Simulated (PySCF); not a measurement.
Order these species by their calculated properties.

Each SMILES stands for a single optimised conformer of the isolated species, non-relativistic unless stated; the electronic structure was computed with PySCF and density fitting.

The conformers computed, where there is a choice (atom-mapped SMILES and torsion angles):
- `[CH3:1][O:2][C@@H:3]([CH3:4])[C@H:5]([CH3:6])[F:7]`: C1–O2–C3–C4 163°, O2–C3–C5–C6 -163°
- `[H]/[N:7]=[CH:6]\[C@H:5]1[C@H:2]([CH3:1])[SiH2:3][CH2:4]1`: C4–C5–C6–N7 -134°
- `[CH2:1]=[N:2][C@@H:3]1[CH2:4][SiH2:5][C@@H:6]1[CH3:7]`: C1–N2–C3–C4 -126°
- `[NH2:1][CH2:2][c:3]1[cH:4][cH:5][cH:6][cH:7][cH:8]1`: N1–C2–C3–C4 -88°, H–N1–C2–C3 59°, H–N1–C2–C3 -59°
- `[CH3:1][CH:2]([CH3:3])[SiH2:4][CH2:5][C:6]#[N:7]`: C1–C2–Si4–C5 53°, C2–Si4–C5–C6 48°
- `[CH3:1][CH2:2][C:3]1=[C:4]([C:5]#[N:6])[CH2:7][CH2:8]1`: C1–C2–C3–C4 -1°

Task: Rank by lowest triplet excitation (Tamm–Dancoff), highest first (TDA wB97X-D/def2-SVPD at GFN2-xTB geometries).
A. `[H]/N=C\[C@@H]1C[SiH2][C@H]1C`
B. `C(C#N)(=C1CCC1)C`
C. `CO[C@H]([C@H](C)F)C`
D. `N=[N+]=O`

Result: C (7.62 eV), D (5.67 eV), A (4.44 eV), B (3.67 eV).

Task: By how much do the two ends of that ranking differ?

Result: By 3.95 eV, between `CO[C@@H](C)[C@H](C)F` and `CC(C#N)=C1CCC1`.

Task: Rank by HOMO–LUMO gap, highest first (wB97X-D/def2-SVPD at GFN2-xTB geometries).
A. `CC(C)[SiH2]CC#N`
B. `C=N[C@@H]1C[SiH2][C@@H]1C`
C. `[CH2+]c1ccc(F)cc1`
D. `CC(C#N)=C1CCC1`
E. `NCc1ccccc1`
F. `N=[N+]=O`

Result: F (13.52 eV), A (12.09 eV), B (10.58 eV), E (10.00 eV), D (9.77 eV), C (7.87 eV).

Task: Give the two extremes of that set in kcal/mol.

Result: `[CH2+]c1ccc(F)cc1`: 182 kcal/mol; `N=[N+]=O`: 312 kcal/mol.

Task: Rank by dipole moment, highest first (wB97X-D/def2-SVPD at GFN2-xTB geometries).
A. `C=N[C@@H]1C[SiH2][C@@H]1C`
B. `CC(C#N)=C1CCC1`
C. `CC(C)[SiH2]CC#N`
D. `N(=C/[C@H]1[C@H](C)[SiH2]C1)/[H]`
E. `c1cc(CN)ccc1`

Result: B (4.78 D), C (3.78 D), D (2.59 D), A (1.41 D), E (1.24 D).

Task: By how much do the two ends of that ranking differ?

Result: By 3.54 D, between `CC(C#N)=C1CCC1` and `NCc1ccccc1`.

Task: Rank by static isotropic polarisability, lowest first (wB97X-D/def2-SVPD at GFN2-xTB geometries).
A. `CO[C@@H](C)[C@H](C)F`
B. `C=N[C@@H]1C[SiH2][C@@H]1C`
C. `CC(C#N)=C1CCC1`
D. `[SiH2](CC#N)C(C)C`
E. `[CH2+]C1=CC=C(F)C=C1`
F. `N=[N+]=O`

Result: F (16.6 au), A (67.4 au), E (79.9 au), C (86.0 au), D (88.8 au), B (92.3 au).

Task: Give the two extremes of that set as polarisability volumes in Å³.

Result: `N=[N+]=O`: 2.46 Å³; `C=N[C@@H]1C[SiH2][C@@H]1C`: 13.68 Å³.

Task: Rank by HOMO energy, lowest first (wB97X-D/def2-SVPD at GFN2-xTB geometries).
A. `N=[N+]=O`
B. `[CH2+]c1ccc(F)cc1`
C. `C=N[C@@H]1C[SiH2][C@@H]1C`
D. `CC(C)[SiH2]CC#N`
E. `CO[C@@H](C)[C@H](C)F`
F. `NCc1ccccc1`
G. `CCC1=C(C#N)CC1`

Result: A (-20.29 eV), B (-15.07 eV), D (-10.23 eV), E (-9.31 eV), G (-9.19 eV), C (-9.04 eV), F (-8.57 eV).

Task: By how much do the two ends of that ranking differ?

Result: By 11.72 eV, between `NCc1ccccc1` and `N=[N+]=O`.

Task: Rank by lowest singlet excitation, highest first (TDDFT wB97X-D/def2-SVPD at GFN2-xTB geometries).
A. `CO[C@@H](C)[C@H](C)F`
B. `[CH2+]c1ccc(F)cc1`
C. `c1ccccc1CN`
D. `CC(C)[SiH2]CC#N`
E. `N=[N+]=O`
F. `[H]/N=C\[C@@H]1C[SiH2][C@H]1C`
G. `CC(C#N)=C1CCC1`

Result: A (7.69 eV), D (7.56 eV), E (6.76 eV), G (5.97 eV), C (5.46 eV), F (5.15 eV), B (3.62 eV).

Timing: 9 timed runs behind this (TDDFT wB97X-D/def2-SVPD; inputs of 4 to 18 atoms) needed 2.1 s to 2.8 min of wall time each (median 58 s), on one thread of various Arm Neoverse and Intel Xeon processors (where recorded). Some hosts were shared with other jobs, which can slow a run.
